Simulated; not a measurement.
C6H13Te, charge +1, singlet, at a GFN2-xTB geometry (a state made from the parent by changing its charge) (all electrons, no relativity). Base run: R2SCAN/3-21G.

Geometry (Å):
```xyz
20

C      1.6564    -0.5395    -1.0678
C      2.0139    -0.0556     0.2600
C      2.1032    -0.9543     1.4441
Te     0.0031     0.7116    -0.3782
C     -1.2874    -0.9413     0.3962
C     -2.3842    -1.2005    -0.6208
C     -1.8232    -0.5575     1.7626
H      2.1571    -0.1149    -1.9281
H      1.3822    -1.5818    -1.1757
H      2.6760     0.8043     0.2969
H      1.4299    -1.8053     1.3805
H      1.9297    -0.4148     2.3734
H      3.1234    -1.3408     1.4859
H     -0.6200    -1.8055     0.4651
H     -2.9887    -2.0404    -0.2818
H     -1.9754    -1.4527    -1.5992
H     -3.0418    -0.3389    -0.7236
H     -1.0202    -0.3651     2.4732
H     -2.4267    -1.3773     2.1492
H     -2.4609     0.3230     1.7026
```
Charge +1, spin multiplicity 1.
All else is at the program's defaults.
Base energy -6820.50972 Eh.

The base run was repeated with changes; each row names its change, and settings that it needs were set with it.

| change | ΔE vs base (mEh) |
|---|---|
| base | 0.000 |
| nuclear_model = gaussian | … |
| final_grid = 10, 20, 41 | 0.078 |
| lower_state_search = off | 0.000 |
| final_grid = 4, 8, 17 | … |
| lower_state_search = light | 0.000 |
| point_charge = charge:-1.0 position_ang:-0.0376, 2.7576, 5.8016 | -79.822 |
| final_grid = 14, 28, 59 | 0.032 |
| point_charge = charge:1.0 position_ang:2.5528, -6.5832, -0.1773 | 75.773 |
| point_charge = charge:0.5 position_ang:-0.6, -5.3905, -3.9941 | 38.714 |

Problem. Some entries are withheld; supply them.

Solution. 
- nuclear_model = gaussian, ΔE vs base (mEh): 66.274
- final_grid = 4, 8, 17, ΔE vs base (mEh): -3.325
